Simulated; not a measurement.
These are the eigenvalues of the occupied orbitals of an atom or ion with whole-number occupations (hartree). All-electron calculation, Dirac Kohn-Sham, LDA (Slater exchange, Perdew-Wang correlation), spin-unpolarised, spherical densities, finite nucleus; Fermi nuclear charge, rms radius of each element as measured or else 0.836 A^(1/3) + 0.57 fm. Program: a radial shooting solver on a logarithmic mesh with Libxc functionals.

orbital  eigenvalue
1s1/2     -4501.573
2s1/2     -956.8216
2p1/2     -929.6913
2p3/2     -780.7689
3s1/2     -338.9736
3p1/2     -326.8670
3p3/2     -290.9450
3d3/2     -272.1891
3d5/2     -264.7998
4s1/2     -167.5197
4p1/2     -162.1715

Which element is it, and in what charge state? The configuration may be excited. Open shells, if any, fill j = l - 1/2 first.

Answer. Z = 93, neptunium, charge +62: Np62+ in [Ar] 3d10 4s1 4p2. The list shows which subshells hold electrons but not how many an open one holds; the 1s level, -4501.6 hartree, gives Z - s = 94.9 by -(Z - s)^2/2, which with screening and relativity narrows Z to a few neighbours, and the depths of the outer levels then fix element, charge and occupations together.

The run behind this took 0.08 s of wall time on one thread (processor not recorded).
